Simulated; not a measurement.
The americium ion Am2+, configuration [Hg] 5f9 6p4 (not the ground configuration).

Method: Dirac Kohn-Sham, AM05, spin-unpolarised, spherical densities, finite nucleus; open shells fill j = l - 1/2 first; Fermi nuclear charge, rms radius 5.9048 fm; computed with a radial shooting solver on a logarithmic mesh with Libxc functionals.

Energy parts (hartree):
| part | energy |
|---|---|
| total | -30479.8045 |
| kinetic | 37927.6005 |
| electron-nucleus | -79208.9249 |
| Hartree | 11295.2061 |
| exchange-correlation | -493.6863 |

Orbitals (lengths in bohr, moments of r in powers of bohr; r(max) is where P^2 peaks; r(90%) holds 90 % of the orbital's charge):
[
 {"orbital": "1s1/2", "occ.": "2", "eigenvalue (hartree)": "-4593.774", "r(90%)": "0.0242", "r(max)": "0.007669", "<1/r>": "129.7", "small-component weight": "1.37e-01"},
 {"orbital": "2s1/2", "occ.": "2", "eigenvalue (hartree)": "-868.9138", "r(90%)": "0.0854", "r(max)": "0.04625", "<1/r>": "33.04", "small-component weight": "3.25e-02"},
 {"orbital": "2p1/2", "occ.": "2", "eigenvalue (hartree)": "-840.0261", "r(90%)": "0.0737", "r(max)": "0.03267", "<1/r>": "33.06", "small-component weight": "3.28e-02"},
 {"orbital": "2p3/2", "occ.": "4", "eigenvalue (hartree)": "-675.0574", "r(90%)": "0.0878", "r(max)": "0.04200", "<1/r>": "23.65", "small-component weight": "2.73e-02"},
 {"orbital": "3s1/2", "occ.": "2", "eigenvalue (hartree)": "-221.8003", "r(90%)": "0.207", "r(max)": "0.1307", "<1/r>": "11.98", "small-component weight": "1.12e-02"},
 {"orbital": "3p1/2", "occ.": "2", "eigenvalue (hartree)": "-208.3757", "r(90%)": "0.199", "r(max)": "0.1207", "<1/r>": "11.91", "small-component weight": "1.12e-02"},
 {"orbital": "3p3/2", "occ.": "4", "eigenvalue (hartree)": "-170.0488", "r(90%)": "0.226", "r(max)": "0.1392", "<1/r>": "9.413", "small-component weight": "9.59e-03"},
 {"orbital": "3d3/2", "occ.": "4", "eigenvalue (hartree)": "-148.5719", "r(90%)": "0.201", "r(max)": "0.1067", "<1/r>": "9.320", "small-component weight": "9.49e-03"},
 {"orbital": "3d5/2", "occ.": "6", "eigenvalue (hartree)": "-140.9289", "r(90%)": "0.209", "r(max)": "0.1115", "<1/r>": "8.833", "small-component weight": "9.10e-03"},
 {"orbital": "4s1/2", "occ.": "2", "eigenvalue (hartree)": "-57.74159", "r(90%)": "0.436", "r(max)": "0.2904", "<1/r>": "5.144", "small-component weight": "4.13e-03"},
 {"orbital": "4p1/2", "occ.": "2", "eigenvalue (hartree)": "-51.58476", "r(90%)": "0.437", "r(max)": "0.2858", "<1/r>": "5.040", "small-component weight": "4.03e-03"},
 {"orbital": "4p3/2", "occ.": "4", "eigenvalue (hartree)": "-41.42284", "r(90%)": "0.489", "r(max)": "0.3214", "<1/r>": "4.181", "small-component weight": "3.41e-03"},
 {"orbital": "4d3/2", "occ.": "4", "eigenvalue (hartree)": "-31.56818", "r(90%)": "0.495", "r(max)": "0.3085", "<1/r>": "4.006", "small-component weight": "3.20e-03"},
 {"orbital": "4d5/2", "occ.": "6", "eigenvalue (hartree)": "-29.71776", "r(90%)": "0.510", "r(max)": "0.3186", "<1/r>": "3.834", "small-component weight": "3.05e-03"},
 {"orbital": "4f5/2", "occ.": "6", "eigenvalue (hartree)": "-16.73096", "r(90%)": "0.512", "r(max)": "0.2686", "<1/r>": "3.581", "small-component weight": "2.71e-03"},
 {"orbital": "4f7/2", "occ.": "8", "eigenvalue (hartree)": "-16.23542", "r(90%)": "0.519", "r(max)": "0.2730", "<1/r>": "3.517", "small-component weight": "2.65e-03"},
 {"orbital": "5s1/2", "occ.": "2", "eigenvalue (hartree)": "-13.22138", "r(90%)": "0.885", "r(max)": "0.5979", "<1/r>": "2.308", "small-component weight": "1.37e-03"},
 {"orbital": "5p1/2", "occ.": "2", "eigenvalue (hartree)": "-10.76083", "r(90%)": "0.925", "r(max)": "0.6127", "<1/r>": "2.198", "small-component weight": "1.28e-03"},
 {"orbital": "5p3/2", "occ.": "4", "eigenvalue (hartree)": "-8.25698", "r(90%)": "1.04", "r(max)": "0.6858", "<1/r>": "1.872", "small-component weight": "1.05e-03"},
 {"orbital": "5d3/2", "occ.": "4", "eigenvalue (hartree)": "-4.64409", "r(90%)": "1.18", "r(max)": "0.7356", "<1/r>": "1.647", "small-component weight": "8.44e-04"},
 {"orbital": "5d5/2", "occ.": "6", "eigenvalue (hartree)": "-4.27420", "r(90%)": "1.23", "r(max)": "0.7595", "<1/r>": "1.579", "small-component weight": "7.94e-04"},
 {"orbital": "6s1/2", "occ.": "2", "eigenvalue (hartree)": "-2.29808", "r(90%)": "2.00", "r(max)": "1.277", "<1/r>": "0.9511", "small-component weight": "3.19e-04"},
 {"orbital": "6p1/2", "occ.": "2", "eigenvalue (hartree)": "-1.59704", "r(90%)": "2.27", "r(max)": "1.394", "<1/r>": "0.8381", "small-component weight": "2.51e-04"},
 {"orbital": "6p3/2", "occ.": "2", "eigenvalue (hartree)": "-1.21886", "r(90%)": "2.65", "r(max)": "1.607", "<1/r>": "0.7026", "small-component weight": "1.84e-04"},
 {"orbital": "7s1/2", "occ.": "0", "eigenvalue (hartree)": "-0.53710", "r(90%)": "4.95", "r(max)": "3.123", "<1/r>": "0.3642", "small-component weight": "5.39e-05"},
 {"orbital": "5f5/2", "occ.": "6", "eigenvalue (hartree)": "-0.53157", "r(90%)": "2.29", "r(max)": "0.9659", "<1/r>": "0.9910", "small-component weight": "3.42e-04"},
 {"orbital": "5f7/2", "occ.": "3", "eigenvalue (hartree)": "-0.49244", "r(90%)": "2.40", "r(max)": "0.9881", "<1/r>": "0.9556", "small-component weight": "3.21e-04"},
 {"orbital": "6d3/2", "occ.": "0", "eigenvalue (hartree)": "-0.49181", "r(90%)": "4.12", "r(max)": "2.222", "<1/r>": "0.4631", "small-component weight": "7.78e-05"},
 {"orbital": "6d5/2", "occ.": "0", "eigenvalue (hartree)": "-0.46745", "r(90%)": "4.30", "r(max)": "2.327", "<1/r>": "0.4414", "small-component weight": "7.07e-05"}
]

The highest occupied level is 5f7/2 at -13.400 eV. The configuration is held as typed, so some empty levels lie below it. The electron density at the nucleus is 7.859e+06 e/bohr^3. The density falls to 0.001 e/bohr^3 at r = 3.82 bohr. Summed over all electrons, <r^2> = 56.38 bohr^2, which gives a Langevin (diamagnetic) susceptibility term of -44.7 x 10^-6 cm^3/mol.

The run behind this needed 0.25 s on one thread (processor not recorded).
